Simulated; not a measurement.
Problem. The mean radii <r> (bohr) of the occupied orbitals of an atom or ion are listed with their occupations. Calculated with a radial shooting solver on a logarithmic mesh with Libxc functionals: non-relativistic Kohn-Sham, exchange-only PBE, spin-polarised, spherical densities, point nucleus.

orbital  occ.      <r>
1s          2  0.01279
2s          2  0.05308
2p          6  0.04463
3s          2   0.1297
3p          6   0.1223
3d         10   0.1050
4s          2   0.2656
4p          6   0.2621
4d         10   0.2525
4f         14   0.2306
5s          2   0.5108
5p          6   0.5202
5d         10   0.5412
5f         14   0.5895
6s          2    1.019
6p          6    1.081
6d         10    1.267
7s          2    2.368
7p          6    2.842

Name the element and its charge. Open shells, if any, are filled with parallel spins first.

Solution. Z = 118, oganesson, charge 0: Og in [Rn] 5f14 6d10 7s2 7p6. The 1s radius gives Z: for a bare nucleus <r> = 1.5/Z, 0.01271 bohr for Z = 118, and screening makes it slightly larger (0.01279 here). The occupations add up to 118, and the charge is Z minus that.

The run behind this took 0.34 s (wall time) on one thread (processor not recorded).
